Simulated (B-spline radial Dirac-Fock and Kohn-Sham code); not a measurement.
Core-level shifts of polonium with charge state

Calculated with a radial B-spline solver, using Dirac-Fock ΔSCF + Breit + QED. Each ion is free and in its tabulated ground configuration. No correlation.

Reference: Po³¹⁺, [Kr] 4d10 4f7, with 3p1/2 4930.7 eV, 3d3/2 3876.8 eV, 3d5/2 3761.5 eV, 4s 1993.6 eV, 4p1/2 1856.0 eV. Shifts from it, in eV (a dash: the subshell is empty, belongs to an open shell averaged over j, or its hole state is left out as unreliable):

```
  ion  configuration   3p1/2   3d3/2   3d5/2      4s   4p1/2
Po³²⁺  [Kr] 4d10 4f6   +70.2   +70.0   +69.9   +59.5   +59.3
Po³³⁺  [Kr] 4d10 4f5  +141.7  +141.3  +141.2  +119.8  +119.4
Po³⁴⁺  [Kr] 4d10 4f4  +214.7  +214.1  +213.9  +181.0  +180.5
Po³⁵⁺  [Kr] 4d10 4f3  +289.0  +288.3  +288.0  +243.0  +242.4
Po³⁶⁺  [Kr] 4d10 4f2       ?       ?       ?       ?       ?
```

Question: Give the missing shifts for Po³⁶⁺.

Answer: 3p1/2 +364.8, 3d3/2 +363.8, 3d5/2 +363.4, 4s +305.8, 4p1/2 +305.1 (eV).
